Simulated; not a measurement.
Program: an electronic-structure code. Geometries: PBE0-D4/def2-TZVP. ΔE: electronic, gas phase. CCSD(T)/CBS is the MP2 limit (def2-TZVPP, def2-QZVPP) plus CCSD(T) − MP2 in def2-TZVPP, frozen cores. Elements past krypton have def2 core potentials. For I outer-core shells are correlated without core-valence functions, which leaves a few kJ/mol of doubt a bond. Each species was taken in one conformer, which may not be the lowest. Close contacts that the SMILES don't draw, and that count in the energies: I···B 2.50 Å in `BCI`.

Consider the redistribution: `C[SiH](C)[SiH2]Cl` + `BCI` → `C[SiH](C)I` + `BC[SiH2]Cl`.

```tsv
species	CCSD(T)/CBS(def2) energy (Eh)
`C[SiH](C)[SiH2]Cl`	-1119.53005
`BCI`	-362.68061
`C[SiH](C)I`	-666.90817
`BC[SiH2]Cl`	-815.35378
```

**Question.** Work out ΔE.

**Answer.** ΔE = (-666.90817) + (-815.35378) − (-1119.53005) − (-362.68061) = -0.05129 Eh = -134.7 kJ/mol.

Largest T1 diagnostic among the species: 0.010.

From PBE to PBE0 (25 % exact exchange), in def2-TZVPP and without D4, ΔE moves by −13.0 kJ/mol. In def2-TZVPP, CCSD(T) changes the Hartree–Fock value by +35.4 kJ/mol (the triples alone add +6.6 kJ/mol) and MP2 changes it by +25.1 kJ/mol.

Wall-clock times of runs on species here: PBE0-D4/def2-TZVP vibrational analysis (3 runs), 66 s to 2.9 min each. They ran on 2 to 4 threads of Arm Neoverse V1 or Arm Neoverse V2. Shared hosts; development build.
